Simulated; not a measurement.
The nickel ion Ni2+, 26 electrons, occupied as [Ar] 3d8 (the NIST ground configuration).

Calculated with a radial shooting solver on a logarithmic mesh with Libxc functionals: non-relativistic Kohn-Sham, r2SCAN, spin-polarised, spherical densities, point nucleus; open shells are filled with parallel spins first; meta-GGA in the generalised Kohn-Sham scheme.

Energy parts (eV):
| part | energy |
|---|---|
| total | -41014.778 |
| kinetic | 40985.414 |
| electron-nucleus | -97395.218 |
| Hartree | 17097.393 |
| exchange-correlation | -1702.366 |

Orbitals (lengths in bohr, moments of r in powers of bohr):
1s up: occ. 1; eigenvalue (eV) -8167.621; <r> 0.05484; <r^4> 0.00004152; <1/r> 27.51; <r^2> 0.004033
1s down: occ. 1; eigenvalue (eV) -8167.629; <r> 0.05484; <r^4> 0.00004152; <1/r> 27.51; <r^2> 0.004033
2s up: occ. 1; eigenvalue (eV) -992.4125; <r> 0.2480; <r^4> 0.009146; <1/r> 5.964; <r^2> 0.07251
2s down: occ. 1; eigenvalue (eV) -990.9057; <r> 0.2477; <r^4> 0.009104; <1/r> 5.970; <r^2> 0.07237
2p up: occ. 3; eigenvalue (eV) -866.9846; <r> 0.2167; <r^4> 0.006703; <1/r> 5.908; <r^2> 0.05756
2p down: occ. 3; eigenvalue (eV) -865.8631; <r> 0.2164; <r^4> 0.006664; <1/r> 5.913; <r^2> 0.05741
3s up: occ. 1; eigenvalue (eV) -132.5421; <r> 0.7490; <r^4> 0.6800; <1/r> 1.886; <r^2> 0.6475
3s down: occ. 1; eigenvalue (eV) -129.6107; <r> 0.7512; <r^4> 0.6892; <1/r> 1.878; <r^2> 0.6514
3p up: occ. 3; eigenvalue (eV) -93.7383; <r> 0.7818; <r^4> 0.9078; <1/r> 1.756; <r^2> 0.7201
3p down: occ. 3; eigenvalue (eV) -90.8183; <r> 0.7853; <r^4> 0.9293; <1/r> 1.747; <r^2> 0.7271
3d up: occ. 5; eigenvalue (eV) -29.8313; <r> 0.9471; <r^4> 3.383; <1/r> 1.403; <r^2> 1.162
3d down: occ. 3; eigenvalue (eV) -27.1034; <r> 0.9755; <r^4> 4.021; <1/r> 1.377; <r^2> 1.245
4s up: occ. 0; eigenvalue (eV) -20.7512; <r> 2.361; <r^4> 62.64; <1/r> 0.5518; <r^2> 6.337
4s down: occ. 0; eigenvalue (eV) -20.0570; <r> 2.414; <r^4> 68.44; <1/r> 0.5364; <r^2> 6.624
4p up: occ. 0; eigenvalue (eV) -14.1913; <r> 2.855; <r^4> 138.9; <1/r> 0.4497; <r^2> 9.323
4p down: occ. 0; eigenvalue (eV) -13.7860; <r> 2.924; <r^4> 152.1; <1/r> 0.4365; <r^2> 9.765

The highest occupied level is 3d down at -27.103 eV. For comparison, the ionisation energy in NIST's Atomic Spectra Database is 35.19 eV (measured). In exact Kohn-Sham theory the highest level is minus the ionisation energy, but local and semilocal functionals leave it too shallow, through self-interaction and a potential that decays too fast; potentials with the right tail come closer. Summed over all electrons, <r^2> = 15.68 bohr^2, which gives a Langevin (diamagnetic) susceptibility term of -12.4 x 10^-6 cm^3/mol. The electron density at the nucleus is 1.494e+04 e/bohr^3.

The calculation behind this took 0.14 s of wall time on one thread (processor not recorded).
